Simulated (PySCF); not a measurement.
C2H7BFNO, SMILES CN(C)B(O)F. Atoms are numbered in the order given.

```xyz
13

B     -0.0186    -0.7986     0.0000
F     -1.2148    -1.4015     0.0000
O      1.0617    -1.6255     0.0000
H      1.9061    -1.1703     0.0000
N      0.0223     0.6162     0.0000
C     -1.1845     1.4053     0.0000
C      1.2319     1.3899     0.0000
H     -1.2403     2.0579     0.8910
H     -1.2403     2.0579    -0.8910
H     -2.0621     0.7483     0.0000
H      1.3016     2.0422    -0.8905
H      1.3016     2.0422     0.8905
H      2.1250     0.7480     0.0000
```
Charge 0, spin multiplicity 1.

Geometry optimised at PBE0-D3(BJ)/def2-SVP. The structure was generated by enumeration, and PubChem lists no compound with its InChIKey, so it may never have been made. The values are those of a single conformer.

All values below come from PySCF with PBE/def2-TZVP.

ESP charges are fitted to the potential on shells at 1.4 to 2.0 van der Waals radii. Atomic charges (e):

| atom | Löwdin | IAO | meta-Löwdin | ESP fit | Mulliken |
|---|---|---|---|---|---|
| B1 | -1.07 | 0.57 | 0.47 | 0.45 | 0.25 |
| F2 | 0.33 | -0.33 | -0.31 | -0.23 | -0.25 |
| O3 | 0.21 | -0.55 | -0.51 | -0.59 | -0.37 |
| H4 | 0.19 | 0.36 | 0.34 | 0.39 | 0.29 |
| N5 | 0.20 | -0.28 | -0.19 | 0.08 | -0.04 |
| C6 | -0.29 | -0.31 | -0.25 | -0.45 | -0.30 |
| C7 | -0.30 | -0.30 | -0.24 | -0.58 | -0.28 |
| H8 | 0.11 | 0.13 | 0.10 | 0.14 | 0.11 |
| H9 | 0.11 | 0.13 | 0.10 | 0.14 | 0.11 |
| H10 | 0.14 | 0.17 | 0.14 | 0.15 | 0.15 |
| H11 | 0.12 | 0.14 | 0.11 | 0.18 | 0.12 |
| H12 | 0.12 | 0.14 | 0.11 | 0.18 | 0.12 |
| H13 | 0.12 | 0.13 | 0.10 | 0.15 | 0.08 |

Q: Give the Mayer and Wiberg (Löwdin basis) orders of the bonds. (An estimate is asked for; the answer gives what the named calculation found.)

A: 
```tsv
bond	Mayer	Wiberg
B1–F2	1.16	2.01
B1–O3	1.34	1.98
O3–H4	0.88	0.95
B1–N5	1.30	1.53
N5–C6	0.95	1.26
N5–C7	0.97	1.28
C6–H8	0.96	0.91
C6–H9	0.96	0.91
C6–H10	0.96	0.89
C7–H11	0.96	0.91
C7–H12	0.96	0.91
C7–H13	0.97	0.89
```
